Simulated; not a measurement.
Results of a calculation; reference values are marked as such.
Q: The mean radii <r> (bohr) of the occupied orbitals of an atom or ion are listed with their occupations. Code: a radial shooting solver on a logarithmic mesh with Libxc functionals. Model: scalar-relativistic Kohn-Sham, SCAN, spin-polarised, spherical densities, finite nucleus; meta-GGA in the generalised Kohn-Sham scheme; Fermi nuclear charge, rms radius of each element as measured or else 0.836 A^(1/3) + 0.57 fm.

orbital  occ.      <r>
1s          2  0.01124
2s          2  0.04710
2p          6  0.04576
3s          2   0.1221
3p          6   0.1294
3d         10   0.1188
4s          2   0.2614
4p          6   0.2872
4d         10   0.2968
4f         14   0.2852
5s          2   0.5262
5p          6   0.5992
5d         10   0.6864
6s          2    1.144
6p          6    1.430
5f         14   0.9290

Name the element and its charge. Open shells, if any, are filled with parallel spins first.

A: Z = 104, rutherfordium, charge +4: Rf4+ in [Rn] 5f14. The 1s radius gives Z: for a bare nucleus <r> = (2 gamma + 1)/(2Z) with gamma = sqrt(1 - (Z/c)^2), 0.01107 bohr for Z = 104, and screening makes it slightly larger (0.01124 here). The occupations add up to 100, and the charge is Z minus that.

The calculation behind this took 0.33 s of wall time on one thread (processor not recorded).
